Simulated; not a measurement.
Results of a calculation; reference values are marked as such.
Question: All-electron atom: Hs2+ in [Rn] 5f14 6d5 7s1. Code: a radial shooting solver on a logarithmic mesh with Libxc functionals. Model: scalar-relativistic Kohn-Sham, PBE, spin-polarised, spherical densities, point nucleus; open shells are filled with parallel spins first (spin-orbit coupling, left out, can overturn this in heavy ions); hard spherical wall at 1.5 bohr. Some entries of the table are withheld. Estimate them.

orbital,occ.,eigenvalue (hartree),r(max) (bohr),<1/r> (bohr^-1)
1s up,1,-6431.065,0.005744,173.9
1s down,1,-6431.053,0.005744,173.9
2s up,1,-1281.521,0.03662,40.92
2s down,1,-1281.479,0.03662,40.92
2p up,3,-979.9033,0.03348,29.84
2p down,3,-979.8641,0.03348,29.84
3s up,1,-335.5974,0.1056,14.65
3s down,1,-335.5749,0.1056,14.65
3p up,3,-254.8529,0.1133,11.65
3p down,3,-254.8298,0.1133,11.65
3d up,5,-203.1525,0.09365,10.55
3d down,5,-203.1186,0.09366,10.55
4s up,1,-90.05428,0.2342,6.390
4s down,1,-90.01446,0.2342,6.389
4p up,3,-64.01384,0.2601,5.253
4p down,3,-63.97683,0.2602,5.253
4d up,5,-44.35665,0.2629,4.708
4d down,5,-44.31335,0.2629,4.709
4f up,7,-25.49617,0.2227,4.354
4f down,7,-25.45340,0.2228,4.355
5s up,1,-19.18963,0.4721,2.965
5s down,1,-19.10284,0.4722,2.964
5p up,3,-10.86762,0.5405,2.418
5p down,3,-10.79069,0.5408,2.416
5d up,5,-4.07421,0.6027,2.031
5d down,5,-3.99806,0.6032,2.033
6s up,1,-0.09062,0.9429,1.501
6s down,1,0.05543,0.9380,1.513
5f up,7,2.26347,0.6988,1.655
5f down,7,2.35820,0.6976,1.663
6p up,3,3.11565,1.039,1.447
6p down,3,3.30334,1.035,1.455
6d up,5,6.73233,1.102,1.499
6d down,0,6.93771,1.100,1.501
6f up,0,11.10102,(1),1.610
6f down,0,11.29776,(2),1.605
7s up,1,13.17706,1.220,1.716
7s down,0,13.34084,1.219,1.711
7p up,0,17.66958,(3),1.728
7p down,0,17.81721,(4),1.725
7d up,0,21.99232,1.267,(5)
7d down,0,22.12993,1.266,(6)

Answer: 
(1) 6f up r(max) (bohr): 1.151
(2) 6f down r(max) (bohr): 1.149
(3) 7p up r(max) (bohr): 1.248
(4) 7p down r(max) (bohr): 1.248
(5) 7d up <1/r> (bohr^-1): 1.759
(6) 7d down <1/r> (bohr^-1): 1.758

The run behind this took 0.46 s on one thread (processor not recorded).
